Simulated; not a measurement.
`[NH2][Hf]([F])([F])[Cl]` + `CSB(C)C` → `[CH3][Hf]([F])([F])[Cl]` + `CSB(C)N`  (redistribution)

Program: an electronic-structure code. Geometries: PBE0-D4/def2-TZVP. ΔE: electronic, gas phase. CCSD(T)/CBS is the MP2 limit (def2-TZVPP, def2-QZVPP) plus CCSD(T) − MP2 in def2-TZVPP, frozen cores. Functionals use def2-TZVPP. B3LYP here is the variant with VWN-RPA as its local correlation; programs differ in this. def2 core potentials past Kr. For Hf outer-core shells are correlated without core-valence functions, which leaves a few kJ/mol of doubt a bond. One conformer a species, not always the lowest.

Problem. Is it downhill or uphill in electronic energy at CCSD(T)/CBS, and by how much? (An estimate is asked.)

Solution. Computed: Uphill: ΔE = +5.4 kJ/mol.

Problem. What do these levels give: B3LYP-D4, ωB97M-V, PBE, r2SCAN, HF/def2-TZVPP, MP2/CBS(def2)? (Best estimate.)

Solution. The calculation gave: B3LYP-D4 5.6, ωB97M-V 4.3, PBE 4.8, r2SCAN 5.9, HF/def2-TZVPP 5.5, MP2/CBS(def2) 6.5 kJ/mol.

Largest T1 diagnostic among the species: 0.015.

Wall times of runs on species here: CCSD(T)/def2-TZVPP single point (4 runs), 2.5 s to 3.9 min each. They ran on 2 to 4 threads of AMD EPYC 7R13 or Arm Neoverse V2 (where recorded), plus one NVIDIA H100 GPU for one of the runs. Some shared hosts and GPUs; development build.
